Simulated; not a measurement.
`BNC` + `F[CH](F)[AlH2]` → `BC(F)F` + `C[NH][AlH2]` at 400 K and 1 bar (redistribution).

Isolated molecules relaxed with PBE0-D4/def2-TZVP; ΔE leaves out vibrations. CBS: MP2 limit from def2 TZ/QZ plus the TZ coupled-cluster correction, frozen cores. Close contacts that the SMILES don't draw, and that count in the energies: Al···F 1.96 Å in `F[CH](F)[AlH2]`.

| species | CCSD(T)/CBS energy (Eh) | H − E (kJ/mol) | S (J/(mol·K)) |
| --- | --- | --- | --- |
| `BNC` | -121.18426 | 222.8 | 289.6 |
| `F[CH](F)[AlH2]` | -481.41347 | 116.5 | 330.6 |
| `BC(F)F` | -264.18920 | 133.1 | 310.4 |
| `C[NH][AlH2]` | -338.38977 | 203.1 | 318.3 |

H − E and S are ideal-gas, rigid-rotor, harmonic terms from PBE0-D4/def2-TZVP, for one conformer and one mirror image of each species. 1 Eh = 2625.50 kJ/mol, R = 8.31446 J/(mol·K).

Q: By hand: ΔE, ΔH, ΔS and ΔG.

A: ΔE = (-264.18920) + (-338.38977) − (-121.18426) − (-481.41347) = 0.01876 Eh = 49.3 kJ/mol. Δ(H − E) = 133.1 + 203.1 − 222.8 − 116.5 = -3.1, so ΔH = 46.2 kJ/mol. ΔS = 310.4 + 318.3 − 289.6 − 330.6 = 8.5 J/(mol·K). ΔG = 46.2 − 400 × (8.5)/1000 = 42.8 kJ/mol.

Q: By hand: the equilibrium constant, and the temperature at which ΔG would vanish if ΔH and ΔS stayed fixed.

A: log₁₀ K = −ΔG/(RT ln 10) = -5.6. ΔG = 0 at ΔH/ΔS = 5435 K, far beyond where these terms or the molecules hold.

The number of gas molecules stays the same, so ΔS is small and ΔH decides. A doubt of 5 kJ/mol in ΔE shifts log₁₀ K by 0.7 here. Other conformers and mirror images would add mixing entropy, several J/(mol·K) or more a flexible species. These are equilibria of isolated gas molecules and say nothing of rates. Largest T1 diagnostic: 0.014 (customary marks: 0.02 for closed shells, 0.045 for open ones).

Wall-clock times of runs on species here (7 to 9 atoms): PBE0-D4/def2-TZVP relaxation (4 runs), 4.7 to 20 s each; PBE0-D4/def2-TZVP vibrational analysis (4 runs), 28 to 86 s each. They ran on 2 to 4 threads of various AMD EPYC and Arm Neoverse processors (where recorded). Some hosts were shared, so the times are rough. The program was a development build.
